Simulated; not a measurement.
Results of a calculation; reference values are marked as such.
All-electron atom: neutral livermorium in [Rn] 5f14 6d10 7s2 7p4 (a chosen configuration; the ground configuration is not known).

Code: a radial shooting solver on a logarithmic mesh with Libxc functionals. Model: scalar-relativistic Kohn-Sham, SCAN, spin-polarised, spherical densities, finite nucleus; open shells are filled with parallel spins first (spin-orbit coupling, left out, can overturn this in heavy ions); meta-GGA in the generalised Kohn-Sham scheme; Fermi nuclear charge, rms radius 6.12 fm (estimated from 0.836 A^(1/3) + 0.57 fm).

Energy parts (eV):
part                       energy
total                 -1405550.41
kinetic                1924782.39
electron-nucleus      -3803207.29
Hartree                 492777.09
exchange-correlation    -19902.60

Orbitals (lengths in bohr, moments of r in powers of bohr; <r^-3> diverges for s and p1/2; r(90%) holds 90 % of the orbital's charge):
\begin{tabular}{lrrrrrr}
orbital & occ. & eigenvalue (eV) & <r> & <r^-3> & <r^2> & r(90%) \\ \hline
1s up & 1 & -212195.5 & 0.009131 & - & 0.0001233 & 0.0176 \\
1s down & 1 & -212195.5 & 0.009131 & - & 0.0001233 & 0.0176 \\
2s up & 1 & -44055.57 & 0.03840 & - & 0.001782 & 0.0611 \\
2s down & 1 & -44055.55 & 0.03840 & - & 0.001782 & 0.0611 \\
2p up & 3 & -32174.44 & 0.03965 & 138500 & 0.001943 & 0.0654 \\
2p down & 3 & -32174.42 & 0.03965 & 138500 & 0.001943 & 0.0654 \\
3s up & 1 & -11940.01 & 0.1008 & - & 0.01170 & 0.149 \\
3s down & 1 & -11939.99 & 0.1008 & - & 0.01170 & 0.149 \\
3p up & 3 & -8781.603 & 0.1118 & 37070 & 0.01455 & 0.168 \\
3p down & 3 & -8781.584 & 0.1118 & 37070 & 0.01455 & 0.168 \\
3d up & 5 & -7004.521 & 0.1037 & 3060 & 0.01255 & 0.160 \\
3d down & 5 & -7004.503 & 0.1037 & 3060 & 0.01255 & 0.160 \\
4s up & 1 & -3491.452 & 0.2150 & - & 0.05223 & 0.307 \\
4s down & 1 & -3491.433 & 0.2150 & - & 0.05223 & 0.307 \\
4p up & 3 & -2470.685 & 0.2444 & 10940 & 0.06785 & 0.352 \\
4p down & 3 & -2470.671 & 0.2444 & 10940 & 0.06785 & 0.352 \\
4d up & 5 & -1792.971 & 0.2529 & 857.2 & 0.07348 & 0.372 \\
4d down & 5 & -1792.953 & 0.2529 & 857.2 & 0.07348 & 0.372 \\
4f up & 7 & -1184.408 & 0.2393 & 200.7 & 0.06589 & 0.363 \\
4f down & 7 & -1184.386 & 0.2393 & 200.7 & 0.06589 & 0.363 \\
5s up & 1 & -945.8699 & 0.4224 & - & 0.1994 & 0.593 \\
5s down & 1 & -945.8738 & 0.4225 & - & 0.1995 & 0.593 \\
5p up & 3 & -604.5244 & 0.4922 & 3194 & 0.2716 & 0.695 \\
5p down & 3 & -604.5789 & 0.4923 & 3193 & 0.2716 & 0.695 \\
5d up & 5 & -353.3781 & 0.5519 & 225.7 & 0.3444 & 0.792 \\
5d down & 5 & -353.4243 & 0.5519 & 225.7 & 0.3445 & 0.792 \\
5f up & 7 & -126.3731 & 0.6394 & 40.74 & 0.4723 & 0.954 \\
5f down & 7 & -126.3473 & 0.6395 & 40.74 & 0.4724 & 0.954 \\
6s up & 1 & -189.9303 & 0.8442 & - & 0.7926 & 1.18 \\
6s down & 1 & -190.1381 & 0.8453 & - & 0.7950 & 1.19 \\
6p up & 3 & -94.3992 & 1.053 & 688.2 & 1.236 & 1.49 \\
6p down & 3 & -94.7893 & 1.054 & 685.7 & 1.238 & 1.49 \\
6d up & 5 & -26.5580 & 1.410 & 32.66 & 2.270 & 2.07 \\
6d down & 5 & -26.6136 & 1.401 & 33.14 & 2.234 & 2.05 \\
7s up & 1 & -21.8143 & 2.005 & - & 4.525 & 2.91 \\
7s down & 1 & -21.2015 & 1.972 & - & 4.369 & 2.84 \\
7p up & 3 & -6.0661 & 2.983 & 64.26 & 10.12 & 4.41 \\
7p down & 1 & -4.7182 & 3.007 & 66.50 & 10.40 & 4.51 \\
\end{tabular}

The highest occupied level is 7p down at -4.718 eV. The density falls to 0.001 e/bohr^3 at r = 4.86 bohr. The electron density at the nucleus is 5.914e+07 e/bohr^3 (large components only). Spin moment in Bohr magnetons: 2. Summed over all electrons, <r^2> = 95.68 bohr^2, which gives a Langevin (diamagnetic) susceptibility term of -75.8 x 10^-6 cm^3/mol.

Run time: the run behind this took 0.53 s (wall time) on one thread of Arm Neoverse V2. The host was shared with other jobs, which can slow a run.
